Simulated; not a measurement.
Th4+, configuration [Rn].

Calculated with a radial shooting solver on a logarithmic mesh with Libxc functionals: Dirac Kohn-Sham, PBE, spin-unpolarised, spherical densities, finite nucleus; Fermi nuclear charge, rms radius 5.7848 fm.

Energy parts (hartree):
| part | energy |
|---|---|
| total | -26519.7322 |
| kinetic | 32069.5658 |
| electron-nucleus | -67952.1671 |
| Hartree | 9821.2185 |
| exchange-correlation | -458.3494 |

Orbitals (lengths in bohr, moments of r in powers of bohr):
orbital,occ.,eigenvalue (hartree),<r^4>
1s1/2,2,-4031.317,2.205e-07
2s1/2,2,-747.8006,0.00003025
2p1/2,2,-721.2675,0.00001738
2p3/2,4,-595.1238,0.00003171
3s1/2,2,-188.3078,0.001078
3p1/2,2,-176.1047,0.0009164
3p3/2,4,-147.2145,0.001421
3d3/2,4,-127.4852,0.0009056
3d5/2,6,-121.5553,0.001028
4s1/2,2,-48.24936,0.02217
4p1/2,2,-42.76096,0.02270
4p3/2,4,-35.31530,0.03396
4d3/2,4,-26.46159,0.03626
4d5/2,6,-25.08396,0.04060
4f5/2,6,-13.47234,0.04566
4f7/2,8,-13.12111,0.04828
5s1/2,2,-11.56788,0.4173
5p1/2,2,-9.47388,0.5083
5p3/2,4,-7.76698,0.7659
5d3/2,4,-4.68894,1.352
5d5/2,6,-4.43711,1.528
5f5/2,0,-1.33178,11.45
5f7/2,0,-1.30482,12.30
6s1/2,2,-2.86641,9.305
6p1/2,2,-2.24825,14.11
6p3/2,4,-1.93911,21.38
7s1/2,0,-1.07115,165.8

The highest occupied level is 6p3/2 at -52.766 eV. The electron density at the nucleus is 5.217e+06 e/bohr^3. For comparison, the ionisation energy in NIST's Atomic Spectra Database is 58 eV (theoretical). In exact Kohn-Sham theory the highest level is minus the ionisation energy, but local and semilocal functionals leave it too shallow, through self-interaction and a potential that decays too fast; potentials with the right tail come closer.

Cost: the run behind this took 0.2 s (wall time) on one thread (processor not recorded).
